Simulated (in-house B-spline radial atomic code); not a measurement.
Ionisation energies along the 5-electron series, configuration 1s2 2s2 2p1/2(1), as differences of self-consistent energies. Dirac energy differences include first-order Breit, QED and recoil terms. NIST's values go from ground level to ground level; the uncertainty of those that are theory runs from under 0.1 % in few-electron ions to several per cent in heavy many-electron ones. Computed with an all-electron radial atomic-structure program (B-spline basis): Dirac-Hartree-Fock, jj configuration that fills j = l - 1/2 first, finite nuclei.

| ion | configuration after | ionisation energy (eV) | IE/(q+1)² (eV) | -ε less Coulomb ΔSCF (eV) | Breit and QED recoil part (eV) | tabulated value (eV) | computed minus tabulated (eV) |
| --- | --- | --- | --- | --- | --- | --- | --- |
| Yb65+ | [He] 2s2 | 16571.7 | 3.8043 | 0.93214 | -28.054 | 16570 | 2 |
| Lu66+ | [He] 2s2 | 17118.5 | 3.8134 | 0.94167 | -29.52 | 17120 | -1 |
| Hf67+ | [He] 2s2 | 17676.9 | 3.8229 | 0.9515 | -31.048 | 17680 | -3 |
| Ta68+ | [He] 2s2 | 18246.9 | 3.8326 | 0.96167 | -32.641 | 18250 | -3 |
| W69+ | [He] 2s2 | 18828.9 | 3.8426 | 0.97217 | -34.3 | 18872 | -43 |
| Re70+ | [He] 2s2 | 19422.9 | 3.853 | 0.98304 | -36.029 | 19420 | 3 |
| Os71+ | [He] 2s2 | ? | ? | ? | ? | ? | ? |
| Ir72+ | [He] 2s2 | 20648.2 | 3.8747 | 1.0059 | -39.707 | 20650 | -2 |
| Pt73+ | [He] 2s2 | 21279.9 | 3.886 | 1.018 | -41.661 | 21280 | 0 |
| Au74+ | [He] 2s2 | 21924.7 | 3.8977 | 1.0304 | -43.698 | 21920 | 5 |
| Hg75+ | [He] 2s2 | 22582.9 | 3.9098 | 1.0433 | -45.819 | 22580 | 3 |
| Tl76+ | [He] 2s2 | 23254.7 | 3.9222 | 1.0567 | -48.029 | 23250 | 5 |
| Pb77+ | [He] 2s2 | ? | ? | ? | ? | ? | ? |
| Bi78+ | [He] 2s2 | 24640.4 | 3.9482 | 1.085 | -52.73 | 24640 | 0 |
| Po79+ | [He] 2s2 | 25355.0 | 3.9617 | 1.0999 | -55.229 | 25360 | -5 |
| At80+ | [He] 2s2 | 26084.5 | 3.9757 | 1.1154 | -57.833 | 26090 | -6 |
| Rn81+ | [He] 2s2 | 26829.2 | 3.9901 | 1.1316 | -60.547 | 26830 | -1 |
| Fr82+ | [He] 2s2 | ? | ? | ? | ? | ? | ? |
| Ra83+ | [He] 2s2 | 28366.0 | 4.0201 | 1.1657 | -66.323 | 28370 | -4 |
| Ac84+ | [He] 2s2 | 29158.9 | 4.0358 | 1.1838 | -69.395 | 29160 | -1 |

(1) Fill in the row of Os71+.

(2) Fill in the row of Pb77+.

(3) Fill in the row of Fr82+.

Results:

(1) ionisation energy (eV): 20029.2; IE/(q+1)² (eV): 3.8637; -ε less Coulomb ΔSCF (eV): 0.99428; Breit and QED recoil part (eV): -37.83; tabulated value (eV): 20030; computed minus tabulated (eV): -1.

(2) ionisation energy (eV): 23940.5; IE/(q+1)² (eV): 3.935; -ε less Coulomb ΔSCF (eV): 1.0706; Breit and QED recoil part (eV): -50.331; tabulated value (eV): 23940; computed minus tabulated (eV): 0.

(3) ionisation energy (eV): 27589.6; IE/(q+1)² (eV): 4.0049; -ε less Coulomb ΔSCF (eV): 1.1483; Breit and QED recoil part (eV): -63.375; tabulated value (eV): 27590; computed minus tabulated (eV): 0.

Run times: 40 timed runs behind this took 0.09 to 0.4 s of wall time each (median 0.14 s), on one thread (processor not recorded).
